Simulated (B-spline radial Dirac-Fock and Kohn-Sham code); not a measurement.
## Scattering functions of Bk²⁶⁺

System: Bk²⁶⁺ in the configuration [Xe] 4f14 5d3.

These are calculated numbers from a radial B-spline solver; the model is Dirac-Fock densities. f₀ is the Fourier transform of the spherical electron density, S the Waller-Hartree incoherent function, and s = sin θ/λ.

```
s (Å⁻¹)      f₀       S
      0  71.000   0.000
   0.04  70.893   0.090
   0.05  70.832   0.141
   0.07  70.672   0.275
   0.09  70.459   0.452
   0.11  70.195   0.670
   0.13  69.881   0.928
   0.17  69.108   1.553
   0.21  68.154   2.308
   0.26  66.730   3.401
   0.32  64.731   4.873
    0.4  61.687   6.997
    0.5  57.508   9.739
   0.62  52.333  12.983
   0.78  45.788  17.109
   0.97  39.108  21.616
   1.21  32.443  26.490
   1.51  26.166  31.408
   1.88  20.590  36.509
   2.34  16.266  42.041
   2.92  13.335  47.852
   3.64  10.850  53.052
   4.54   8.150  57.261
```

f₀ starts at the number of electrons, 71, and has fallen to half at s ≈ 1.10 Å⁻¹. The sum of ⟨r²⟩ over the electrons is 9.125 bohr².
